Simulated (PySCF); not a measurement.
NQR parameters of `C[N+]#[C-]->[Pd]([Br])([Br])<-[C-]#[N+]C`, C4H6Br2N2Pd

Geometry:
```tsv
atom	x (Å)	y (Å)	z (Å)
Pd1	1.166	1.185	0.079
Br2	3.613	1.106	0.067
Br3	1.013	3.621	0.239
C4	-0.759	1.329	0.076
N5	-1.912	1.487	0.073
C6	-3.266	1.865	0.072
H7	-3.335	2.963	0.052
H8	-3.762	1.486	0.976
H9	-3.771	1.453	-0.814
C10	1.359	-0.731	-0.027
N11	1.538	-1.879	-0.087
C12	1.940	-3.224	-0.153
H13	3.037	-3.272	-0.218
H14	1.501	-3.706	-1.038
H15	1.605	-3.760	0.747
```

[PySCF 2.14.0: field gradients with picture change; PBE0/pcSseg-1 (x2c-TZVPall-2c with s functions decontracted on Br, x2c-TZVPall-2c with s functions decontracted on Pd), 2c X2C, spin–orbit coupling included (SNSO), no solvent, finite nuclei, structure from PBE0-D3(BJ)/def2-SVP]

Quadrupole moments (barn): 105Pd 0.66, 79Br 0.313, 14N 0.02044. Density functionals give field gradients at transition metals only roughly, most of all for d10 centres.

**Question.** Give Vzz, the asymmetry η and eQq/h.

**Answer.** 
| nucleus | atoms | Vzz (au) | η | eQq/h (MHz) |
| --- | --- | --- | --- | --- |
| 105Pd | Pd1 | -0.660 | 0.57 | -102.3 |
| 79Br | Br2/Br3 | 5.100 | 0.14 | 375.0 |
| 14N | N5/N11 | 0.218 | 0.46 | 1.05 |

**Question.** Where would the pure NQR of 79Br at Br2/Br3 lie?

**Answer.** I = 3/2: ν = ½|eQq/h|(1 + η²/3)^½ = 188 MHz, an estimate for the free molecule; solids mostly lie some per cent lower.

**Question.** What do the heavy atoms' gradients become without picture change?

**Answer.** 
```
  atoms  with picture change  without
    Pd1               -0.660    0.365
Br2/Br3                5.100    5.267
```

Vzz in au. Without picture change the untransformed operator acts on decoupled orbitals, whose amplitude near the nucleus is too large, though p and d parts of opposite sign can make the total fall.

Timing: the PySCF run behind this (15 atoms in its input) took 20 min (wall time) on one thread of Arm Neoverse V2, with a peak memory of 2.9 GiB. The host was shared, so the time is rough.
